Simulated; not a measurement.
An input meant for As₃S₃ (charge 0, doublet; atoms displaced at random, 0.08 Å in each coordinate; with a point charge).

```yaml
crystal:
  periodic: [false, false, false]
  atoms:
    - {symbol: As, position_ang: [-1.100957, -0.529088, 1.371016]}
    - {symbol: As, position_ang: [0.570024, -1.751073, -0.102159]}
    - {symbol: As, position_ang: [0.067585, 1.829006, -1.056965]}
    - {symbol: h, position_ang: [0.743996, -0.203191, -1.777104]}
    - {symbol: S, position_ang: [1.063163, -0.415204, 1.645414]}
    - {symbol: S, position_ang: [-1.564009, 1.435844, 0.112357]}
basis:
  gaussian: {orbitals: def2-SVPD, point_charges: [{charge: -1.00, position_ang: [4.354, 0.059, -0.931]}]}
magnetization: {spin_polarized: true, initial_magnetization: 1}
hamiltonian: {xc: {name: B97M-V}}
scf: {omitted_lower_state_checks: [starts]}
```

```sh
$ dft run in.yaml --threads 4 --pin off --events-out ev --progress --plain --max-ram 4787MiB
```

Predict how the program answers.

The input was rejected before any iteration. An element symbol is wrong.
```
Error: YAML parse error: error: line 7 column 16: `h` is not an element symbol (H … Og, case-exact)
 --> <input>:7:16
5 |     - {symbol: As, position_ang: [0.570024, -1.751073, -0.102159]}
6 |     - {symbol: As, position_ang: [0.067585, 1.829006, -1.056965]}
7 |     - {symbol: h, position_ang: [0.743996, -0.203191, -1.777104]}
8 |     - {symbol: S, position_ang: [1.063163, -0.415204, 1.645414]}
9 |     - {symbol: S, position_ang: [-1.564009, 1.435844, 0.112357]}
```

The run behind this (6 atoms in its input) lasted 0.05 s of wall time on 4 threads of Arm Neoverse V1. The host was shared, so the time is rough. The program was a development build.
